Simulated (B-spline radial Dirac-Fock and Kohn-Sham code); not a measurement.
Calculated with a B-spline atomic structure program, using Dirac-Fock energy differences between relaxed states, corrected for Breit and QED terms. Correlation and solid-state effects are left out.

**Question.** An atom or ion in its tabulated ground configuration has these computed binding energies (the last is its least bound level). Which is it?

```csv
level,binding energy (eV)
K,107687.3
L1,24891.0
L3,21277.1
M1,9977.8
"M2,3",9219.7
```

**Answer.** Fr⁷²⁺: Z = 87 with 15 electrons, [Ne] 3s2 3p3. The hydrogen-like estimate √(E/Ry) = 89.0 for the K level lies 2.0 above Z (screening lowers it, relativity raises it); the outermost level, at 9219.7 eV, fixes the charge.

**Question.** Identify the element and charge state from the binding energies below (tabulated ground configuration; the least bound level is included).

```
level  binding energy (eV)
   1s              78614.3
   2s              15882.6
2p3/2              13673.8
   3s               5505.3
3p1/2               5245.5
3p3/2               4871.0
   4s               2655.9
```

**Answer.** Ir⁴⁷⁺: Z = 77 with 30 electrons, [Ar] 3d10 4s2. The hydrogen-like estimate √(E/Ry) = 76.0 for the K level lies 1.0 below Z (screening lowers it, relativity raises it); the outermost level, at 2655.9 eV, fixes the charge.

**Question.** Identify the element and charge state from the binding energies below (tabulated ground configuration; the least bound level is included).

| level | binding energy (eV) |
| --- | --- |
| K | 118694.7 |
| M2 | 5402.9 |
| M3 | 4472.8 |
| N1 | 1538.9 |
| N4 | 850.7 |
| N6 | 446.2 |
| O6,7 | 31.13 |

**Answer.** Np³⁺: Z = 93 with 90 electrons, [Rn] 5f4. The hydrogen-like estimate √(E/Ry) = 93.4 for the K level lies 0.4 above Z (screening lowers it, relativity raises it); the outermost level, at 31.13 eV, fixes the charge.

**Question.** Identify the element and charge state from the binding energies below (tabulated ground configuration; the least bound level is included).

| level | binding energy (eV) |
| --- | --- |
| 1s | 10712.4 |
| 2s | 1654.1 |
| 2p1/2 | 1492.6 |
| 2p3/2 | 1465.4 |
| 3s | 456.7 |
| 3p3/2 | 394.4 |
| 3d | 315.7 |

**Answer.** Ga¹¹⁺: Z = 31 with 20 electrons, [Ar] 3d2. The hydrogen-like estimate √(E/Ry) = 28.1 for the K level lies 2.9 below Z; the outermost level, at 315.7 eV, fixes the charge.
